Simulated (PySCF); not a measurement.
## How the electrostatic solvation energy scales with the dielectric constant

System: C2H8BClN2 (SMILES CN(C)B(N)Cl), singlet, at a GFN2-xTB geometry. Level: PBE0/6-31G (PySCF). Sums are taken with unrounded values, so a last digit can differ.

IEF-PCM at a fixed geometry gives E(solvent) - E(gas) = -5.63 kcal/mol in acetonitrile (ε = 35.688). Other solvents: chloroform (ε = 4.7113), n-hexane (ε = 1.8819).

Q: Estimate the other solvents by scaling with f(ε) = (ε - 1)/(2ε + 1) (Onsager, for a dipole).

A: f = 0.4793 for acetonitrile; each estimate is -5.63 × f(ε)/0.4793.
| solvent | f(ε) | estimate (kcal/mol) | IEF-PCM run (kcal/mol) |
|---|---|---|---|
| chloroform | 0.3561 | -4.18 | -4.08 |
| n-hexane | 0.1851 | -2.17 | -2.06 |
The scaling leaves out higher multipoles, the cavity's shape and the solute's polarisation. Cavity and dispersion terms are in neither column.
